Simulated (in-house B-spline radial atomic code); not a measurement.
Radial electron density of Db III (Db2+), [Rn] 5f14 6d2 7s1. Method: Dirac-Kohn-Sham HSE06, spherical fractional occupations, Fermi nucleus of rms radius 5.95995 fm. Calculated with a radial B-spline atomic code at the basis-set limit.

Caution: exact exchange at fractional occupations of open shells leaves self-interaction of up to several eV.

Columns: r (bohr), 4πr²n(r) (electrons per bohr), bar.

```
 0.00019    5.794 #
 0.00024    8.129 ##
0.000302    11.18 ##
0.000381    15.23 ###
0.000479    20.44 ####
0.000604    27.24 ######
 0.00076    35.84 #######
0.000958     46.7 ##########
 0.00121    60.19 #############
 0.00152    75.97 ################
 0.00191     94.2 ####################
 0.00241    114.6 ########################
 0.00304    135.7 ############################
 0.00382    154.9 ################################
 0.00482    170.1 ####################################
 0.00607    178.1 #####################################
 0.00764    177.2 #####################################
 0.00962    168.5 ###################################
  0.0121    157.3 #################################
  0.0153    152.6 ################################
  0.0192    162.2 ##################################
  0.0242    185.1 #######################################
  0.0305    206.3 ###########################################
  0.0384    206.6 ###########################################
  0.0484    185.6 #######################################
   0.061      172 ####################################
  0.0768    189.6 ########################################
  0.0967    210.3 ############################################
   0.122    187.3 #######################################
   0.153    146.6 ###############################
   0.193    147.2 ###############################
   0.243    160.1 ##################################
   0.307    121.6 #########################
   0.386    72.19 ###############
   0.486    60.48 #############
   0.613    58.81 ############
   0.771    44.41 #########
   0.972    28.64 ######
    1.22    17.64 ####
    1.54    9.441 ##
    1.94    4.416 #
    2.45    2.003 
    3.08   0.9028 
    3.88   0.3162 
    4.89  0.06935 
    6.15 0.007958 
    7.75 0.0003918 
    9.76 6.799e-06
```

On this grid the curve has 4 maxima, near 0.00607, 0.0384, 0.0967, 0.243 bohr.

The 7s1/2 radial function P(r) = rR(r), positive near the nucleus, with its small component Q(r) (sign convention: Q ≈ (P' + κP/r)/2c):

```tsv
r (bohr)	P	Q
0.00019	0.01465	-0.005456
0.000302	0.01998	-0.008375
0.000479	0.02662	-0.0119
0.00076	0.03472	-0.0162
0.00121	0.04404	-0.0214
0.00191	0.05321	-0.02716
0.00304	0.05972	-0.03301
0.00482	0.05787	-0.0372
0.00764	0.03944	-0.03687
0.0121	-0.002498	-0.02826
0.0192	-0.05983	-0.009436
0.0305	-0.08621	0.01315
0.0484	-0.01291	0.02088
0.0768	0.1118	0.00188
0.122	0.03654	-0.01523
0.193	-0.1645	0.001194
0.307	0.06634	0.009326
0.486	0.1837	-0.006321
0.771	-0.299	-0.00213
1.22	-0.1231	0.004585
1.94	0.5753	0.0009221
3.08	0.6279	-0.001624
4.89	0.2001	-0.0007282
7.75	0.01464	-6.032e-05
```

Timing: the calculation behind this took 14 s (wall time) on one thread (processor not recorded).
